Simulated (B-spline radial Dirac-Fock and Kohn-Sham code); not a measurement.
**Ds⁹⁺: M5-N45N45 lines in intermediate coupling**

System: the Ds⁹⁺ ion, [Rn] 5f14 6d1 (predicted ground configuration).

Model: Dirac-Fock ΔSCF + Breit + QED. Program: a radial B-spline solver. The two-hole levels come from diagonalising the Coulomb interaction among the jj configurations; intensities are independent-particle Coulomb rates. Kinetic energies are from the vacuum level. No correlation. Open outer shells are spectators and are not coupled to the holes.

```
kinetic energy (eV)  J  leading jj holes (weight)  leading LS term (weight)
             2575.4  0                N4N4 (1.00)                ³P0 (0.55)
             2590.6  2                N4N4 (1.00)                ³F2 (0.64)
             2694.6  4                N4N5 (1.00)                ¹G4 (0.83)
             2695.5  1                N4N5 (1.00)                ³P1 (1.00)
             2698.1  2                N4N5 (1.00)                ³P2 (0.51)
             2704.3  3                N4N5 (1.00)                ³F3 (1.00)
             2794.5  0                N5N5 (1.00)                ¹S0 (0.55)
             2807.6  2                N5N5 (1.00)                ¹D2 (0.48)
             2812.9  4                N5N5 (1.00)                ³F4 (0.83)
```

The intensity is shared as follows: 2812.9 eV 26.6 %, 2694.6 eV 21.4 %, 2807.6 eV 18.8 %, 2704.3 eV 10.5 %, 2698.1 eV 10.1 %, 2695.5 eV 6.5 %, 2794.5 eV 5.6 %, 2590.6 eV 0.5 %, 2575.4 eV 0.1 %.

The strongest line, by its leading LS label ³F4, lies at 2812.9 eV. The mean weight of the leading component is 1.00 in jj and 0.71 in LS coupling, so jj labels describe these levels better.

Values without a named source are computed, but for edge energies of neutral atoms, which are taken from tables.
